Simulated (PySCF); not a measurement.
C₃H₃F₃O₂.
Bonds: C1–O2, O2–C3, C3–O4 (double), C3–C5, C5–F6, C5–F7, C5–F8. Hydrogens: H9, H10, H11 on C1.

Computed by this run: PySCF, PBE0-D3(BJ)/def2-TZVP geometry optimisation, gas phase; density fitting, grid level 2; the optimiser is geomeTRIC in internal coordinates, started from a GFN2-xTB structure with every atom displaced at random (about 0.01 Å).

At the end of the run (lengths in Å): C1–H10 1.086, C3–C5 1.545, C1–O2 1.430, C5–F7 1.334, O2–C3 1.320, C3=O4 1.193, C5–F8 1.321, O2–C3–O4 127.1°, O4–C3–C5 123.3°, C3–C5–F7 110.3°, O2–C3–C5 109.6°, C1–O2–C3–O4 0°, O2–C3–C5–F6 -57°.

Problem. These geometries were met on the way; a selection of coordinates is given. Order them by energy above the end point, lowest first.
A. C1–H10 1.118, C3–C5 1.573, C1–O2 1.409, C5–F7 1.352, O2–C3 1.305, C3=O4 1.179, C5–F8 1.333, O2–C3–O4 130.6°, O4–C3–C5 120.4°, C3–C5–F7 111.3°, O2–C3–C5 108.9°, C1–O2–C3–O4 0°, O2–C3–C5–F6 -60°
B. C1–H10 1.086, C3–C5 1.542, C1–O2 1.432, C5–F7 1.330, O2–C3 1.323, C3=O4 1.193, C5–F8 1.321, O2–C3–O4 125.9°, O4–C3–C5 122.5°, C3–C5–F7 112.6°, O2–C3–C5 111.5°, C1–O2–C3–O4 -2°, O2–C3–C5–F6 -55°
C. C1–H10 1.086, C3–C5 1.549, C1–O2 1.430, C5–F7 1.331, O2–C3 1.319, C3=O4 1.193, C5–F8 1.323, O2–C3–O4 125.5°, O4–C3–C5 124.3°, C3–C5–F7 110.2°, O2–C3–C5 110.1°, C1–O2–C3–O4 0°, O2–C3–C5–F6 -57°

Solution. C (0.009 eV), B (0.026 eV), A (0.104 eV).

| step | E above end (eV) | rms distance from the end, all atoms (Å) | largest force (eV/Å) | rms shift of all bonds from the end (Å) |
| --- | --- | --- | --- | --- |
| 3 | 0.009 | 0.020 | 0.315 | 0.002 |
| 1 | 0.026 | 0.064 | 0.494 | 0.002 |
| 0 | 0.104 | 0.049 | 2.335 | 0.018 |

Rows stand in the order of the answer.

The PBE0-D3(BJ)/def2-TZVP geometry optimisation behind this (11 atoms in its input) needed 7.1 min of wall time on 2 threads of Intel Xeon at 2.5 GHz, with a peak memory of 1.3 GiB. The host was shared with other jobs.
